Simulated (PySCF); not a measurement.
Field gradients at the hydrogen positions

C11H7F.
Cartesian coordinates in Å at the GFN2-xTB level; atoms count from 1:
```
atom  x, y, z in Å
C1     4.7551    0.0708    0.6331
C2     3.9401   -0.6409    0.1240
C3     2.9377   -1.4948   -0.4903
C4     1.6066   -0.9454   -0.3103
C5     0.5108   -0.4755   -0.1522
C6    -0.7939    0.0464    0.0139
C7    -0.9971    1.2456    0.6979
C8    -2.2750    1.7478    0.8551
C9    -3.3677    1.0712    0.3379
C10   -3.1484   -0.1164   -0.3376
F11   -4.2066   -0.7850   -0.8465
C12   -1.8859   -0.6440   -0.5111
H13    5.4796    0.6868    1.0753
H14    2.9825   -2.4930   -0.0390
H15    3.1482   -1.5886   -1.5621
H16   -0.1466    1.7743    1.1009
H17   -2.4265    2.6759    1.3852
H18   -4.3721    1.4465    0.4501
H19   -1.7507   -1.5725   -1.0433
```

Level: PBE0/pcSseg-1 (PySCF, non-relativistic); Q(2H) = 0.00286 b; rigid geometry, the same for H and D, with no vibrational averaging.

**Question.** Rank these positions by the coupling χzz of a deuteron there, largest first.
A. H13 (alkyne hydrogen)
B. H14 (methylene hydrogen)
C. H19 (aromatic hydrogen)

**Answer.** A (267 kHz), C (220 kHz), B (196 kHz).

**Question.** Tabulate Vzz, the asymmetry η and χzz = 234.96 MHz × Q × Vzz for every hydrogen position.

**Answer.** 
```csv
atom,bonded to,bond length (Å),Vzz (au),η,χzz (kHz)
H13,C1,1.049,0.3972,0.00,267
H14,C3,1.096,0.2918,0.03,196
H15,C3,1.096,0.2920,0.03,196
H16,C7,1.079,0.3250,0.07,218
H17,C8,1.079,0.3266,0.06,220
H18,C9,1.078,0.3304,0.07,222
H19,C12,1.079,0.3271,0.07,220
```

**Question.** A static deuteron (I = 1) shows a doublet split by (3/2)χ, (3/4)χ(1 + η) and (3/4)χ(1 − η) with the field along z, y and x of the gradient. What are these for H13?

**Answer.** With |χ| = 266.9 kHz and η = 0.002: 400, 201 and 200 kHz, to first order and without motion.

Isolated species at its GFN2-xTB geometry, gas phase. GFN2-xTB bond lengths can be off by several hundredths of an ångström, more for odd bonds, and the gradients follow them. The basis is small and wasn't made for field gradients, so the couplings can be 20 % off.

The run behind these numbers computed NMR shieldings as well. Time: 58 s wall; peak memory 1.1 GiB. Hardware: an Arm Neoverse V1 with one thread, no GPU, shared host.
